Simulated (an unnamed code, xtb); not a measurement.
# Two structures of FH6OSi2+

We compare I, `[OH2+][SiH2][SiH2]F`, a singlet, with II, a singlet given by its coordinates. Both are isolated ions in the gas phase, relaxed with BLYP-D3(BJ)/def2-SVP; the shapes shown needn't be the lowest conformers.

I (Å):

```yaml
atoms:
  - { symbol: F, position_ang: [-0.0524, -0.7177, -2.9719] }
  - { symbol: O, position_ang: [0.2699, -0.2888, -0.4870] }
  - { symbol: Si, position_ang: [1.1412, 1.2709, -1.0358] }
  - { symbol: Si, position_ang: [0.6230, 0.7848, -3.3290] }
  - { symbol: H, position_ang: [0.3644, -0.7772, 0.3611] }
  - { symbol: H, position_ang: [-0.0182, -0.8667, -1.2587] }
  - { symbol: H, position_ang: [2.5355, 1.0668, -0.5514] }
  - { symbol: H, position_ang: [0.4067, 2.3347, -0.2986] }
  - { symbol: H, position_ang: [-0.4281, 1.6718, -3.8917] }
  - { symbol: H, position_ang: [1.8337, 0.5897, -4.1679] }
```

II (Å):

```
atom    x (Å)    y (Å)    z (Å)
   F  -0.0401   0.0152   0.0537
   O   1.4891  -0.9755   2.0455
  Si   1.0126   0.0904  -1.4196
  Si  -0.0993  -0.8124   1.6980
   H   1.9897  -0.3563   2.6125
   H  -0.6915  -2.1005   1.2910
   H   0.0467   0.6246  -2.4085
   H  -0.8893   0.1955   2.4413
   H   2.0867   1.0131  -0.9768
   H   1.4052  -1.3324  -1.5759
```

Close contacts (Å): F1–Si3 1.81, F1–Si4 1.84, O2–Si4 1.63, O2–H5 0.98, Si3–H7 1.48, Si3–H9 1.48, Si3–H10 1.48, Si4–H6 1.47, Si4–H8 1.48.

Question: Which of the two would you expect CCSD(T)/def2-SVP + ΔMP2/def2-TZVPP electronic energies to favour?

Answer: Structure II; the calculation gives E(II) − E(I) = −0.664 eV.

The same difference at several levels:

| level | geometry | E(II) − E(I) (eV) | departure from the last row (eV) | job, with rough time for the two |
| --- | --- | --- | --- | --- |
| BLYP-D3(BJ)/def2-SVP | BLYP-D3(BJ)/def2-SVP | −0.518 | +0.146 | optimisation, 89 s |
| HF/def2-SVP | BLYP-D3(BJ)/def2-SVP | −0.818 | −0.153 | part of the CCSD(T) run |
| MP2/def2-SVP | BLYP-D3(BJ)/def2-SVP | −0.683 | −0.019 | part of the CCSD(T) run |
| CCSD(T)/def2-SVP | BLYP-D3(BJ)/def2-SVP | −0.638 | +0.026 | single point |
| CCSD(T)/def2-SVP + ΔMP2/def2-TZVPP | BLYP-D3(BJ)/def2-SVP | −0.664 |  | single point, 31 s |

None of the levels shown reverses the order. The largest departure from CCSD(T)/def2-SVP + ΔMP2/def2-TZVPP is that of HF/def2-SVP, 0.153 eV. Levels run at GFN2-xTB geometries aren't shown. The last row adds to CCSD(T) the change of the MP2 difference between the two basis sets, here −0.026 eV.

With harmonic frequencies from BLYP-D3(BJ)/def2-SVP (ideal gas, rigid rotor, one conformer each, 200 K, 1 atm): on the last row, ΔE + ΔZPE = −0.738 eV. A mode under 50 cm⁻¹ makes harmonic enthalpies and free energies unreliable, so none is given.

The correlated steps freeze 12 core orbitals. Codes used: unnamed code; the last row on 1 thread of Arm Neoverse V1 on a shared host.

The machines were shared, so the times are rough. The unnamed code was a development build.
